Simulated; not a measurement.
Am32+, configuration [Kr] 4d10 4f14 5s2 5p1. Calculated with a radial shooting solver on a logarithmic mesh with Libxc functionals: Dirac Kohn-Sham, PBE, spin-unpolarised, spherical densities, finite nucleus; open shells fill j = l - 1/2 first; Fermi nuclear charge, rms radius 5.9048 fm.

Normalised radial functions P(r) = r R(r) (large component), r in bohr:

r,4p3/2,4d3/2
0.001952,0.0236,0.0008
0.002888,0.0470,0.0020
0.004274,0.0916,0.0049
0.006326,0.1727,0.0122
0.009362,0.3091,0.0305
0.01385,0.5114,0.0750
0.0205,0.7449,0.1770
0.03035,0.8671,0.3855
0.04491,0.6042,0.7333
0.06646,-0.2260,1.1140
0.09836,-1.1285,1.1138
0.1456,-0.8191,0.2017
0.2154,0.9622,-1.3162
0.3188,2.0373,-1.9610
0.4718,1.2134,-1.1731
0.6927,0.2585,-0.2893
1.025,0.0136,-0.0202
1.517,0.0001,-0.0002

4p3/2: eigenvalue -2021.1 eV, 2 radial nodes at r = 0.0609, 0.178 bohr, <r> = 0.334 bohr, 90 % of the charge inside 0.481 bohr. 4d3/2: eigenvalue -1753.1 eV, 1 radial node at r = 0.154 bohr, <r> = 0.328 bohr, 90 % of the charge inside 0.484 bohr.

Time and hardware: the run behind this took 0.11 s (wall time) on one thread (processor not recorded).
